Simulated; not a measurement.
Problem. The mean radii <r> (bohr) of the occupied orbitals of an atom or ion are listed with their occupations. Method: scalar-relativistic Kohn-Sham, PBEsol, spin-polarised, spherical densities, finite nucleus; Fermi nuclear charge, rms radius of each element as measured or else 0.836 A^(1/3) + 0.57 fm; computed with a radial shooting solver on a logarithmic mesh with Libxc functionals.

| orbital | occ. | <r> |
|---|---|---|
| 1s down | 1 | 0.01457 |
| 1s up | 1 | 0.01457 |
| 2s up | 1 | 0.06122 |
| 2s down | 1 | 0.06122 |
| 2p up | 3 | 0.05640 |
| 2p down | 3 | 0.05639 |
| 3s up | 1 | 0.1575 |
| 3s down | 1 | 0.1573 |
| 3p up | 3 | 0.1605 |
| 3p down | 3 | 0.1603 |
| 3d up | 5 | 0.1456 |
| 3d down | 5 | 0.1454 |
| 4s up | 1 | 0.3313 |
| 4s down | 1 | 0.3318 |
| 4p up | 3 | 0.3499 |
| 4p down | 3 | 0.3505 |
| 4d up | 5 | 0.3548 |
| 4d down | 5 | 0.3556 |
| 4f up | 6 | 0.3357 |

Name the element and its charge. Open shells, if any, are filled with parallel spins first.

Solution. Z = 88, radium, charge +36: Ra36+ in [Kr] 4d10 4f6. The 1s radius gives Z: for a bare nucleus <r> = (2 gamma + 1)/(2Z) with gamma = sqrt(1 - (Z/c)^2), 0.01439 bohr for Z = 88, and screening makes it slightly larger (0.01457 here). The occupations add up to 52, and the charge is Z minus that.

The calculation behind this took 0.2 s (wall time) on one thread (processor not recorded).
